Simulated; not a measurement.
Reactions of CH$_{8}$O$_{3}$Si$_{2}$ (`O[SiH2]C[SiH](O)O`).

Isolated molecules relaxed with PBE0-D4/def2-TZVP; ΔE leaves out vibrations. CCSD(T)/CBS is the MP2 limit (def2-TZVPP, def2-QZVPP) plus CCSD(T) − MP2 in def2-TZVPP, frozen cores. This one scheme is used for every species. DFT in def2-TZVPP. Elements past krypton have def2 core potentials. For As, Br, Te outer-core shells are correlated without core-valence functions, which leaves a few kJ/mol of doubt a bond. Scalar relativity is left out up to krypton. Each species was taken in one conformer, which may not be the lowest.

```json
{"reaction": "`O[SiH2]C[SiH](O)O` + `OCF` → `O[SiH2]OCF` + `C[SiH](O)O`", "CCSD/CBS(def2) (kcal/mol)": "-21.3", "PBE-D4 (kcal/mol)": "-17.3"}
{"reaction": "`O[SiH2]C[SiH](O)O` + `CNC` → `CN(C)[SiH2]O` + `C[SiH](O)O`", "CCSD/CBS(def2) (kcal/mol)": "-12.0", "PBE-D4 (kcal/mol)": "-10.4"}
{"reaction": "`O[SiH2]C[SiH](O)O` + H₂Te → `O[SiH2][TeH]` + `C[SiH](O)O`", "CCSD/CBS(def2) (kcal/mol)": "-11.3", "PBE-D4 (kcal/mol)": "-11.5"}
{"reaction": "`O[SiH2]C[SiH](O)O` + `O[SiH2]F` → `O[SiH](O)C[SiH](O)F` + `O[SiH3]`", "CCSD/CBS(def2) (kcal/mol)": "-4.1", "PBE-D4 (kcal/mol)": "-4.6"}
{"reaction": "`O[SiH2]C[SiH](O)O` + `N[SiH](Cl)Cl` → `O[SiH](O)N[SiH](Cl)Cl` + `C[SiH2]O`", "CCSD/CBS(def2) (kcal/mol)": "-14.4", "PBE-D4 (kcal/mol)": "-11.5"}
{"reaction": "`O[SiH2]C[SiH](O)O` + `[AsH3]` → `O[SiH2]C[AsH2]` + `O[SiH2]O`", "CCSD/CBS(def2) (kcal/mol)": "11.7", "PBE-D4 (kcal/mol)": "12.7"}
{"reaction": "`O[SiH2]C[SiH](O)O` + HBr → `O[SiH2]CBr` + `O[SiH2]O`", "CCSD/CBS(def2) (kcal/mol)": "19.9", "PBE-D4 (kcal/mol)": "20.7"}
{"reaction": "`O[SiH2]C[SiH](O)O` + `CN[SiH2]Cl` → `CN([SiH2]O)[SiH2]Cl` + `C[SiH](O)O`", "CCSD/CBS(def2) (kcal/mol)": "-11.6", "PBE-D4 (kcal/mol)": "-9.6"}
{"reaction": "`O[SiH2]C[SiH](O)O` + H–F → `O[SiH](O)F` + `C[SiH2]O`", "CCSD/CBS(def2) (kcal/mol)": "-34.4", "PBE-D4 (kcal/mol)": "-30.5"}
{"reaction": "`O[SiH2]C[SiH](O)O` + `[OH][AlH2]` → `O[SiH2][O][AlH2]` + `C[SiH](O)O`", "CCSD/CBS(def2) (kcal/mol)": "-28.5", "PBE-D4 (kcal/mol)": "-23.6"}
```

Q: Give the CCSD(T)/CBS values in the same order. (Estimate.)

A: Computed: -20.5, -11.7, -11.1, -4.2, -13.9, 11.8, 20.2, -11.6, -33.0, -27.4 kcal/mol.

Largest T1 diagnostic: 0.012, for `[OH][AlH2]`.

Wall-clock times of runs on species here (2 to 14 atoms): PBE-D4/def2-TZVPP single point (25 runs), 0.2 to 4.9 s each on 2 to 4 threads, plus one NVIDIA H100 GPU for 4 of the runs; CCSD(T)/def2-QZVPP single point (7 runs), 0.75 s to 2.5 min each on 2 threads, plus one NVIDIA H100 GPU for 2 of the runs; MP2/def2-QZVPP single point (18 runs), 4.3 to 32 s each on 2 to 4 threads, plus one NVIDIA H100 GPU for 4 of the runs; PBE0-D4/def2-TZVP vibrational analysis (19 runs), 1.2 s to 4 min each on 2 to 4 threads. They ran on various AMD EPYC, Arm Neoverse and Intel Xeon processors (where recorded). Some hosts and some GPUs were shared, so the times are rough. The program was a development build.
